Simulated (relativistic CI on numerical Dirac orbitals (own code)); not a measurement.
Sensitivity of the levels of Cf⁷⁸⁺ to α and to the nuclear radius

Computed by Dirac-Coulomb-Breit CI, separate exchange-only KLI orbitals for each configuration, derivatives by finite differences, unscaled Slater integrals, QED left out (own radial code, finite nucleus).

Configurations in the expansion (outside the closed core [Ne]): 3s2 3p6 3d2, 3s2 3p5 3d3, 3s 3p6 3d3, 3s2 3p6 3d 4s, 3s2 3p6 3d 4p, 3s2 3p6 4s2. Double excitations out of closed p, d and f shells are left out; levels of such configurations are missing from the list, as are those of other unlisted configurations, and high levels can miss mixing partners.

With x = (α/α₀)² − 1 an excitation energy changes as ω = ω₀ + qx; K = 2q/ω₀ is the relative enhancement. Terms are leading LS components, so labels can repeat. The field-shift factor is F = δν/δ⟨r²⟩ for the transition from the lowest level.

Lowest level 3s2 3p6 3d2 3F_2.

| Level | ω₀ (cm⁻¹) | q (cm⁻¹) | K | F (GHz/fm²) |
| --- | --- | --- | --- | --- |
| 3s2 3p6 3d2 3P_0 | 297520 | 39500 | 0.266 | 8.13 |
| 3s2 3p6 3d2 3F_3 | 2212806 | 2.342e+06 | 2.12 | 238 |
| 3s2 3p6 3d2 3P_2 | 2335183 | 2.346e+06 | 2.01 | 236 |
| 3s2 3p6 3d2 1G_4 | 2371224 | 2.331e+06 | 1.97 | 240 |
| 3s2 3p6 3d2 3P_1 | 2404500 | 2.37e+06 | 1.97 | 237 |
| 3s2 3p5 3d3 3D°_2 | 3242467 | 358900 | 0.221 | 197 |
| 3s2 3p5 3d3 3P°_1 | 3327746 | 387800 | 0.233 | 201 |
| 3s2 3p5 3d3 3F°_3 | 3355154 | 347200 | 0.207 | 199 |
| 3s2 3p5 3d3 3P°_0 | 3355982 | 378000 | 0.225 | 201 |
| 3s2 3p6 3d2 3F_4 | 4516536 | 4.682e+06 | 2.07 | 476 |
| 3s2 3p6 3d2 1D_2 | 4627690 | 4.704e+06 | 2.03 | 475 |
| 3s2 3p6 3d2 1S_0 | 4915808 | 4.718e+06 | 1.92 | 486 |
| 3s2 3p5 3d3 5F°_3 | 5339343 | 2.683e+06 | 1 | 432 |

At this charge energies of transitions that change n are usually good to better than 1 %, and those within a shell (Δn = 0) to a few per cent.
